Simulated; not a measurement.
Values are calculated unless marked as measured or tabulated.
Hs, configuration [Rn] 5f14 6d6.5 7s1.5 (fractional occupations, a model configuration).

Code: a radial shooting solver on a logarithmic mesh with Libxc functionals. Model: Dirac Kohn-Sham, PBE, spin-unpolarised, spherical densities, finite nucleus; open shells are shared between the two j in proportion to 2j + 1; Fermi nuclear charge, rms radius 5.97 fm (estimated from 0.836 A^(1/3) + 0.57 fm).

Energy parts (eV):
total: -1166312.32
kinetic: 1601238.81
electron-nucleus: -3171245.32
Hartree: 421457.53
exchange-correlation: -17763.34

Orbitals (lengths in bohr, moments of r in powers of bohr; r(max) is where P^2 peaks):
orbital  occ.  eigenvalue (eV)    r(max)
1s1/2       2        -173472.3  0.005810
2s1/2       2        -34621.37   0.03715
2p1/2       2        -33672.59   0.02481
2p3/2       4        -24840.64   0.03611
3s1/2       2        -9172.340    0.1064
3p1/2       2        -8713.610   0.09709
3p3/2       4        -6596.422    0.1191
3d3/2       4        -5876.578   0.09031
3d5/2       6        -5498.302   0.09579
4s1/2       2        -2557.836    0.2356
4p1/2       2        -2336.380    0.2300
4p3/2       4        -1742.320    0.2706
4d3/2       4        -1396.250    0.2566
4d5/2       6        -1296.636    0.2673
4f5/2       6        -841.4286    0.2199
4f7/2       8        -812.5904    0.2244
5s1/2       2        -632.5650    0.4722
5p1/2       2        -535.9389    0.4779
5p3/2       4        -371.3884    0.5557
5d3/2       4        -230.4003    0.5785
5d5/2       6        -206.6472    0.6013
6s1/2       2        -103.0747    0.9562
6p1/2       2         -70.6162     1.014
5f5/2       6         -44.1582    0.6644
6p3/2       4         -40.2628     1.218
5f7/2       8         -39.6711    0.6781
7s1/2     1.5          -7.5097     2.369
6d3/2     2.6          -5.9993     1.546
6d5/2     3.9          -4.1293     1.655

The highest occupied level is 6d5/2 at -4.129 eV. Summed over all electrons, <r^2> = 83.38 bohr^2, which gives a Langevin (diamagnetic) susceptibility term of -66 x 10^-6 cm^3/mol. The electron density at the nucleus is 2.46e+07 e/bohr^3. The density falls to 0.001 e/bohr^3 at r = 4.64 bohr.

Cost: the run behind this took 0.2 s of wall time on one thread (processor not recorded).
